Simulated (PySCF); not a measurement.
C₄H₅Si, doublet, at a GFN2-xTB geometry, with bond 6-2 at 2.4 times its length.

PySCF was given this input:
```python
from pyscf import gto, scf, mcscf, mrpt
import numpy

mol = gto.Mole()
mol.atom = '''
    C     0.450157   -1.249503   -0.253177
    C    -0.851159   -1.190090   -0.474346
    C    -1.451863    0.129664   -0.229754
    C    -0.615959    1.090336    0.180268
    Si    1.145825    0.400134    0.316118
    H    -2.351557   -3.146221   -1.272489
    H    -2.514400    0.262416   -0.387741
    H    -0.955335    2.092226    0.387204
    H     2.071071    0.995727   -0.643483
    H     1.646384    0.370453    1.687323
'''
mol.basis = 'sto-3g'
mol.charge = 0
mol.spin = 1
mol.verbose = 4
mol.build()

mf = scf.ROHF(mol)
mf.kernel()
mc = mcscf.CASCI(mf, 3, 3)
mc.fix_spin_(ss=0.75)
mc.kernel()
occ = numpy.linalg.eigvalsh(mc.fcisolver.make_rdm1(mc.ci, mc.ncas, mc.nelecas))[::-1]
ss = mc.fcisolver.spin_square(mc.ci, mc.ncas, mc.nelecas)[0]
print('natural occupations', occ.round(4), ' <S^2>', round(ss, 4))
e2 = mrpt.NEVPT(mc).kernel()
print('E(NEVPT2) = %.10f' % (mc.e_tot + e2))
```

Q: What is the computed SCF-reference Mulliken (on the basis functions themselves) charges in atom order (PySCF with ROHF/STO-3G)?

A: C1 -0.26, C2 -0.12, C3 -0.04, C4 -0.24, Si5 0.82, H6 0.00, H7 0.06, H8 0.05, H9 -0.13, H10 -0.13

Q: Give the nuclear repulsion energy at this geometry.

A: 187.8135 Eh

The charges belong to the state on which the SCF converged, which isn't shown to be the lowest. The nuclear repulsion energy depends only on the nuclei and their positions.
